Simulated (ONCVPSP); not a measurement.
# What one change does to a pseudopotential (astatine, ONCV)

| Quantity | Value |
| --- | --- |
| Element | astatine |
| Generator | ONCVPSP 4.0.1 |
| Type | optimised norm-conserving Vanderbilt (ONCV) |
| Functional | revPBE |
| Relativity | scalar-relativistic |
| Frozen core | [Xe] 4f14 |
| Valence charge | 17 |
| Reference configuration | 5d10 6s2 6p5 |
| Partial waves | 6s: rc 1.55 bohr, ncon 4, nbas 8, qcut 3.5 1/bohr, 3 projectors, debl 3.4 Ha; 6p: rc 2.30 bohr, ncon 5, nbas 8, qcut 4.3 1/bohr, 1 projector; 5d: rc 1.10 bohr, ncon 4, nbas 7, qcut 9.6 1/bohr, 2 projectors, debl 1.5 Ha |
| Local potential | polynomial inside 1.05 bohr (lpopt 5, dvloc0 1 Ha) |
| Core correction | Teter function, fcfact 1.75, rcfact 1.2 |

Change: all radii but the core radius scaled by about 1.24 (s 1.92, p 2.86, d 1.36 bohr); local potential polynomial inside 1.30 bohr (lpopt 5, dvloc0 1 Ha).

Cutoffs: the cutoffs (Ha) at which the residual kinetic energy of the hardest occupied pseudo-wave falls to 1 and 0.1 mHa per electron; they do not see the model core or the augmentation charge, which bear on the density cutoff. Errors are all-electron minus pseudo energies relative to the spin-unpolarised reference configuration.

Problem. How do hardness, ghosts and transferability respond?

Solution. The potential gets softer (31 Ha and 99 Ha → 30 Ha and 45 Ha); the bound ghosts move from p, s to p; the number of tests with a reliable result goes from 3 to 4; of the 3 tests that both files solve, the error grows in 3 and shrinks in 0 by more than 15 % and 0.3 meV (median size 3.0 → 5.7 meV). A larger radius leaves more room for a smooth pseudo-wave, so fewer plane waves are needed. More of the atom is replaced by a form fitted at one configuration, so other configurations suffer.

| quantity | base | changed |
| --- | --- | --- |
| cutoff, loose | 31 Ha | 30 Ha |
| cutoff, tight | 99 Ha | 45 Ha |
| loose cutoff by channel | s 25 Ha, p 7.7 Ha, d 31 Ha | s 24 Ha, p 6.7 Ha, d 30 Ha |
| bound ghosts | s, p | p |
| GHOST(+) flags under 300 eV | none | s at 63.4 eV |
| tests with a reliable result | 3 of 4 | 4 of 4 |
| error for 5d10 6s2 6p4, meV [ΔE 10.43 eV] | -3.0 | -5.7 |
| error for 5d10 6s2 6p3, meV [ΔE 29.07 eV] | -5.4 | -18 |
| error for 5d10 6s2 6p4.5, meV [ΔE 4.24 eV] | -1.6 | -2.2 |
| rms error of d²Exc/dni dnj with the model core, mHa | 2.77 | 2.76 |

 A true bound ghost makes a file unfit for plane-wave use even where its test errors are small: the radial tests pick states by their node count and pass the ghost by.

Of two timed runs behind this, the shorter needed 6.4 s of wall time and the longer 6.8 s, on one thread (processor not recorded).
